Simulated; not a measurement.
Start from `C[N](C)[Cd][Cl]` and change one atom or group to get `C[N](C)[Cd][SH]`.

PBE0-D4/def2-TZVP geometries, multiplicity 1. Each molecule was computed in one conformer, which needn't be the lowest.

Elements past krypton have def2 core potentials.

```json
{"property": "HOMO–LUMO gap (B3LYP/def2-TZVPP) / eV", "`C[N](C)[Cd][Cl]`": "4.27"}
{"property": "HOMO–LUMO gap (PBE/def2-TZVPP) / eV", "`C[N](C)[Cd][Cl]`": "2.68"}
{"property": "HOMO–LUMO gap (ωB97M-V/def2-TZVPP) / eV", "`C[N](C)[Cd][Cl]`": "8.70"}
{"property": "HOMO energy (PBE/def2-TZVPP) / eV", "`C[N](C)[Cd][Cl]`": "-4.87"}
{"property": "size of the dipole moment (B3LYP/def2-TZVPP) / D", "`C[N](C)[Cd][Cl]`": "2.49"}
{"property": "LUMO energy (PBE0/def2-TZVPP) / eV", "`C[N](C)[Cd][Cl]`": "-1.33"}
```

Task: What does the change do to each property? (Best estimate.)

Result: Computed: 
```csv
property,`C[N](C)[Cd][SH]`,shift
HOMO–LUMO gap (B3LYP/def2-TZVPP) / eV,4.37,0.10
HOMO–LUMO gap (PBE/def2-TZVPP) / eV,2.81,0.13
HOMO–LUMO gap (ωB97M-V/def2-TZVPP) / eV,8.74,0.04
HOMO energy (PBE/def2-TZVPP) / eV,-4.61,0.26
size of the dipole moment (B3LYP/def2-TZVPP) / D,1.25,-1.24
LUMO energy (PBE0/def2-TZVPP) / eV,-0.96,0.37
```

With PBE0 the HOMO rises by 0.28 eV and the LUMO rises by 0.37 eV, so the gap widens by about 0.09 eV. PBE moves the HOMO by 0.26 eV and ωB97M-V by 0.26 eV. Dipoles are sizes alone; their direction can turn.

Positive LUMOs are unbound, so they and the gaps depend on the basis.

B3LYP here is the variant with VWN-RPA as its local correlation; programs differ in this.

Wall-clock times of runs on species here (11 to 12 atoms): PBE0-D4/def2-TZVPP single point (2 runs), 3.3 to 3.6 s each on 2 to 4 threads, plus one NVIDIA H100 GPU for one of the runs; PBE0-D4/def2-TZVP vibrational analysis, 2.6 min on 4 threads. They ran on AMD EPYC 7R13 or Arm Neoverse V2. The hosts and some GPUs were shared, so the times are rough. The program was a development build.
